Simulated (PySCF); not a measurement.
Someone meant to run HF/6-31G, IEF-PCM(water) (PySCF) on O$_{3}$S, charge -1, doublet, at a GFN2-xTB geometry (a state made from the parent by changing its charge; the spin is typed, not shown lowest).

The PySCF input:
```python
from pyscf import gto, scf, solvent

mol = gto.M(
    atom='''
O    -0.660716   -1.270689   -0.192463
S    -0.008691   -0.001212    0.243523
O    -0.761515    1.214327   -0.183694
O     1.439614    0.058786   -0.110888
''',
    basis='6-31g',
    charge=-1,
    spin=1,
    verbose=4,
)

mf = scf.UHF(mol)
mf = mf.PCM()
mf.with_solvent.method = 'IEF-PCM'
mf.with_solvent.eps = 1.78
mf.kernel()
```

What the program printed (banner, timings and long lists left out):

```
PySCF version 2.14.0

[INPUT] verbose = 4
[INPUT] num. atoms = 4
[INPUT] num. electrons = 41
[INPUT] charge = -1
[INPUT] spin (= nelec alpha-beta = 2S) = 1
[INPUT] symmetry False subgroup None
[INPUT] Mole.unit = angstrom
[INPUT] Symbol           X                Y                Z      unit          X                Y                Z       unit  Magmom
[INPUT]  1 O     -0.660716000000  -1.270689000000  -0.192463000000 AA   -1.248572286118  -2.401254199497  -0.363702359112 Bohr   0.0
[INPUT]  2 S     -0.008691000000  -0.001212000000   0.243523000000 AA   -0.016423609749  -0.002290348063   0.460191775032 Bohr   0.0
[INPUT]  3 O     -0.761515000000   1.214327000000  -0.183694000000 AA   -1.439054789748   2.294745455665  -0.347131350726 Bohr   0.0
[INPUT]  4 O      1.439614000000   0.058786000000  -0.110888000000 AA    2.720476185090   0.111089439959  -0.209547950501 Bohr   0.0

nuclear repulsion = 177.025447871032
number of shells = 22
number of NR pGTOs = 112
number of NR cGTOs = 40
basis = 6-31g
ecp = {}

******** <class 'pyscf.solvent._attach_solvent.PCMUHF'> ********
method = PCMUHF
initial guess = minao
damping factor = 0
level_shift factor = 0
DIIS = <class 'pyscf.scf.diis.CDIIS'>
diis_start_cycle = 1
diis_space = 8
diis_damp = 0
SCF conv_tol = 1e-09
SCF conv_tol_grad = None
SCF max_cycles = 50
direct_scf = True
direct_scf_tol = 1e-13
number electrons alpha = 21  beta = 20
******** <class 'pyscf.solvent.pcm.PCM'> (In testing) ********

WARN: PCM is an experimental feature. It is still in testing.
Features and APIs may be changed in the future.

lebedev_order = 29 (302 grids per sphere)
eps = 1.78
frozen = False
Set gradient conv threshold to 3.16228e-05
PCM E_diel = -7.82466669838893e-05
Solvent Energy = -7.82466669838893e-05
init E= -622.825160145464

PCM E_diel = -0.0495529755569258
Solvent Energy = -0.0495529755569258
cycle= 1 E= -621.579879893598  delta_E= 1.25  |g|= 0.639  |ddm|= 2.13
PCM E_diel = -0.0443110985951045
Solvent Energy = -0.0443110985951045
cycle= 2 E= -621.71645787508  delta_E= -0.137  |g|= 0.398  |ddm|= 1.13
PCM E_diel = -0.0456257282113348
Solvent Energy = -0.0456257282113348
cycle= 3 E= -621.779879553363  delta_E= -0.0634  |g|= 0.0374  |ddm|= 0.403
PCM E_diel = -0.0456093092279407
Solvent Energy = -0.0456093092279407
cycle= 4 E= -621.781669362986  delta_E= -0.00179  |g|= 0.0148  |ddm|= 0.086
PCM E_diel = -0.0455461278257454
Solvent Energy = -0.0455461278257454
cycle= 5 E= -621.782045860269  delta_E= -0.000376  |g|= 0.00472  |ddm|= 0.0513
PCM E_diel = -0.0455110139832741
Solvent Energy = -0.0455110139832741
cycle= 6 E= -621.782088342031  delta_E= -4.25e-05  |g|= 0.00148  |ddm|= 0.0194
PCM E_diel = -0.0454964036080926
Solvent Energy = -0.0454964036080926
cycle= 7 E= -621.78209307743  delta_E= -4.74e-06  |g|= 0.000555  |ddm|= 0.00519
PCM E_diel = -0.0454911451995065
Solvent Energy = -0.0454911451995065
cycle= 8 E= -621.782093873623  delta_E= -7.96e-07  |g|= 0.000143  |ddm|= 0.00235
PCM E_diel = -0.0454906576943408
Solvent Energy = -0.0454906576943408
cycle= 9 E= -621.78209391452  delta_E= -4.09e-08  |g|= 8.5e-05  |ddm|= 0.00051
PCM E_diel = -0.0454905222535188
Solvent Energy = -0.0454905222535188
cycle= 10 E= -621.782093921958  delta_E= -7.44e-09  |g|= 3.61e-05  |ddm|= 0.000179
PCM E_diel = -0.0454904458730655
Solvent Energy = -0.0454904458730655
cycle= 11 E= -621.782093924416  delta_E= -2.46e-09  |g|= 1.07e-05  |ddm|= 0.000148
PCM E_diel = -0.0454904257389296
Solvent Energy = -0.0454904257389296
cycle= 12 E= -621.782093924633  delta_E= -2.17e-10  |g|= 4.8e-06  |ddm|= 3.71e-05
PCM E_diel = -0.0454904382701158
Solvent Energy = -0.0454904382701158
Extra cycle  E= -621.782093924658  delta_E= -2.47e-11  |g|= 3.03e-06  |ddm|= 8.78e-06
converged SCF energy = -621.782093924658  <S^2> = 0.77910923  2S+1 = 2.0289004
```

Task: Find the mistake and give the fix.

Result: The optical dielectric constant of water was typed for the static one. The run ends without an error, but with the wrong result: -621.78209 Eh against -621.84148 Eh for the correct input (37.26 kcal/mol). Mend: 78.3553.
```diff
 mf.with_solvent.method = 'IEF-PCM'
-mf.with_solvent.eps = 1.78
+mf.with_solvent.eps = 78.3553
 mf.kernel()
```
